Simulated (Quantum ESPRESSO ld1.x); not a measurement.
The numbers below are computed, except where a source is named.
Fm34+, configuration [Kr] 4d10 4f14 5s2 5p4. Level of theory: Dirac Kohn-Sham, PBEsol, spin-unpolarised, spherical densities, point nucleus; open shells are shared between the two j in proportion to 2j + 1 (ld1.x of Quantum ESPRESSO 7.5).

Spin-orbit splittings of the eigenvalues, e(l+1/2) - e(l-1/2), with zeta = 2 splitting/(2l+1) and mean radii in bohr:

shell  occ.  splitting (eV)  zeta (eV)  <r> j=l-1/2  <r> j=l+1/2
2p        6            5856       3904      0.03948      0.05088
3p        6            1383      922.2       0.1206       0.1409
3d       10           265.9      106.3       0.1208       0.1267
4p        6           383.4      255.6       0.2735       0.3109
4d       10           68.97      27.59       0.3032       0.3136
4f       14           19.68      5.623       0.2931       0.2979
5p        4           124.1      82.71       0.5383       0.5936

Timing: the run behind this needed 0.69 s on one thread (processor not recorded).
